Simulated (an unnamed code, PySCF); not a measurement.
Gas-phase reaction 2 R1 → P1, each structure at its B3LYP-D3(BJ)/def2-TZVP stationary point, reached from a drawn start (curvature not checked).
R1: H2 (SMILES [H][H]), charge 0, multiplicity 1.
P1, H4 (SMILES [H][H].[H][H]) (charge 0, multiplicity 1):
```xyz
4

H      0.000     0.000    -2.212
H      0.000     0.000    -1.468
H      0.000     0.000     1.468
H      0.000     0.000     2.212
```

P less R. No zero-point or thermal terms. One arrangement of each flexible species, with no search for the lowest. No counterpoise correction.

CBS(a, b) extrapolates the correlation energy as X⁻³ and adds the Hartree–Fock energy of set b.

Run with the unnamed code (Gaussian orbitals); PySCF for the D3/D4 terms. No computed number here is a measurement.

**Question.** Predict the reaction energy from CCSD(T)/CBS(aug-cc-pVTZ, aug-cc-pVQZ).

**Answer.** 0 kJ/mol

**Question.** Give the reaction energy at the level PBE/def2-TZVPPD.

**Answer.** 0 kJ/mol

**Question.** Predict the reaction energy from PBE-D4/def2-TZVPPD.

**Answer.** -1 kJ/mol

The unnamed code is an electronic-structure program.
